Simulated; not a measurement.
CH$_{5}$ClGeO (`O[CH](Cl)[GeH3]`). Total charge 0; spin multiplicity 1.

Cartesian coordinates in Å:
```
O -0.015 0.898 -1.400
C -0.273 0.684 -0.064
Cl 0.692 1.804 0.996
Ge 0.220 -1.180 0.393
H -0.318 1.779 -1.649
H -1.308 0.907 0.207
H -0.102 -1.405 1.876
H 1.716 -1.355 0.121
H -0.611 -2.133 -0.480
```

Question: What are the harmonic wavenumbers in cm⁻¹ at PBE0-D4/def2-TZVP (finite differences of forces, unscaled)? (Estimate.)

Answer: The calculation gave: 117, 160, 248, 337, 437, 470, 561, 668, 721, 815, 874, 877, 1122, 1166, 1270, 1396, 2159, 2177, 2190, 3070, 3808.

Question: Is this a minimum?

Answer: Yes, all 21 modes are real.

Question: Give the ideal-gas thermochemistry at 298.15 K and 1 bar (rigid rotor, harmonic oscillator; point group C1, symmetry number 1).

Answer: Zero-point energy 147.4 kJ/mol; H(298) − E = 166.2 kJ/mol; entropy 335.3 J/(mol·K), of which translation 170.6, rotation 114.3, vibration 50.4; G(298) − E = 66.2 kJ/mol.

Question: Rotational constants (cm⁻¹)?

Answer: 0.1923, 0.0653, 0.05129.

Wall-clock times of runs on this molecule (9 atoms): PBE0-D4/def2-TZVP relaxation, 24 s; PBE0-D4/def2-TZVP vibrational analysis, 1.9 min. They ran on 4 threads of Arm Neoverse V2. The hosts were shared, and the program was a development build.
